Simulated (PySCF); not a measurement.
All values below come from PBE-D3(BJ)/def2-TZVP // B3LYP-D3(BJ)/def2-TZVP (PySCF). Gas-phase values, no solvent. One relaxed conformer stands for a flexible species; it need not be the lowest. Excitations are Tamm–Dancoff values on a coarser integration grid. The basis has no diffuse functions, so Rydberg states are missing or too high.

Reference species (SMILES): `O=[SiH]O[SiH2][SiH3]` (O–Si–O–Si torsion 0°, Si–O–Si–Si torsion 0°) (neutral, multiplicity 1).

```yaml
S1–T1 gap (TDA): 0.33 eV
T1 excitation (TDA): 4.63 eV
S1 excitation (TDA): 4.96 eV
```

After one change: the S1–T1 gap (TDA) rises by 0.35 eV; the T1 excitation (TDA) increases by 0.14 eV; the S1 excitation (TDA) increases by 0.49 eV.

Q: Name the change that produced these shifts. The new species is one of these.
A. `O=[SiH][Si@@H](O)[SiH3]` (O–Si–Si–Si torsion 119°, Si–Si–O–H torsion -2°)
B. `O=[Si]([SiH3])[SiH2]O` (Si–Si–Si–O torsion 1°, Si–Si–O–H torsion -179°)
C. `O[Si@@H]1O[SiH2][SiH2]1` (H–O–Si–Si torsion 179°)
D. `O1[SiH2]O[SiH2][SiH2]1`

A: D, `O1[SiH2]O[SiH2][SiH2]1`
